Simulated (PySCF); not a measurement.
Orbital gap (eV) of eight silicon and germanium compounds: PBE beside B3LYP, computed with PySCF for isolated molecules in the bases named; differences from unrounded values. The eight are the first of their class met in an unordered collection, after screening for sound electronic states; none was chosen by its value. Each molecule has one DFT geometry for both levels.

```csv
molecule,basis,B3LYP,PBE,difference
"CH7NSi3, SMILES [SiH3][Si@H]1N=C[SiH2]1",def2-TZVP,5.09,3.14,-1.95
"C5H8Si, SMILES C#C[C@@H]1C[C@@H]1[SiH3]",def2-TZVP,7.39,5.79,-1.60
"C₂H₇NOSi₂, SMILES CC1=N[SiH2]O[SiH2]1",def2-TZVP,5.43,3.50,-1.93
"1,3-azasiletidine (C2H7NSi), SMILES C1NC[SiH2]1",def2-TZVP,6.24,4.48,-1.77
"C₂H₆F₂Si, SMILES C[C@@H](F)[SiH2]F",def2-TZVP,8.08,6.14,-1.93
"GeH8N2Si, SMILES N[SiH2][GeH2][NH2]",def2-TZVP,6.48,4.74,-1.73
"Ge(H)2(F)(Et) (C₂H₇FGe), SMILES C[CH2][GeH2][F]",def2-TZVP,8.35,6.60,-1.75
"CH11ClSi4, SMILES [SiH3][SiH]([SiH3])C[SiH2]Cl",def2-TZVP,6.96,5.43,-1.53
```

PBE lies below B3LYP in 8 and above it in 0 of the eight; the mean signed difference is -1.77 and the largest -1.95 eV.
